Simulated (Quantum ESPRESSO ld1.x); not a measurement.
The numbers below are computed, except where a source is named.
Species: Np65+. Configuration: [Ar] 3d10. Level of theory: Dirac Kohn-Sham, LDA (Slater exchange, Perdew-Zunger correlation), spin-unpolarised, spherical densities, point nucleus (ld1.x of Quantum ESPRESSO 7.5).

Radial electron density D(r) = 4 pi r^2 rho(r):

| r (bohr) | D(r) (e/bohr) |
|---|---|
| 0.000686 | 14.90 |
| 0.0007673 | 17.29 |
| 0.0008652 | 20.25 |
| 0.0009755 | 23.66 |
| 0.0011 | 27.56 |
| 0.00124 | 32.02 |
| 0.001387 | 36.71 |
| 0.001564 | 42.36 |
| 0.001763 | 48.66 |
| 0.001988 | 55.64 |
| 0.002242 | 63.28 |
| 0.002507 | 70.97 |
| 0.002827 | 79.73 |
| 0.003187 | 88.90 |
| 0.003594 | 98.30 |
| 0.004019 | 107.1 |
| 0.004532 | 116.1 |
| 0.00511 | 124.5 |
| 0.005761 | 131.8 |
| 0.006496 | 137.7 |
| 0.007266 | 141.5 |
| 0.008192 | 143.5 |
| 0.009236 | 143.3 |
| 0.01041 | 141.0 |
| 0.01174 | 137.0 |
| 0.01313 | 132.5 |
| 0.01481 | 127.8 |
| 0.0167 | 124.5 |
| 0.01882 | 123.9 |
| 0.02122 | 126.8 |
| 0.02374 | 133.0 |
| 0.02677 | 142.9 |
| 0.03018 | 154.5 |
| 0.03403 | 165.2 |
| 0.03837 | 172.3 |
| 0.04291 | 173.5 |
| 0.04838 | 168.3 |
| 0.05455 | 157.5 |
| 0.06151 | 144.7 |
| 0.06935 | 134.3 |
| 0.07757 | 130.3 |
| 0.08746 | 133.4 |
| 0.09861 | 141.5 |
| 0.1112 | 148.8 |
| 0.1254 | 148.6 |
| 0.1402 | 137.7 |
| 0.1581 | 114.8 |
| 0.1782 | 84.87 |
| 0.201 | 54.91 |
| 0.2248 | 32.00 |
| 0.2534 | 15.33 |
| 0.2858 | 6.127 |
| 0.3222 | 2.004 |
| 0.3633 | 0.5238 |
| 0.4063 | 0.1196 |
| 0.4581 | 0.01876 |
| 0.5165 | 0.002157 |
| 0.5824 | 0.0001748 |

D(r) has 3 maxima, at r = 0.00859, 0.0416, 0.118 bohr, and minima at 0.0182, 0.0782 bohr, inside which lie 2.10, 11.11 electrons.

Timing: the calculation behind this took 0.81 s of wall time on one thread (processor not recorded).
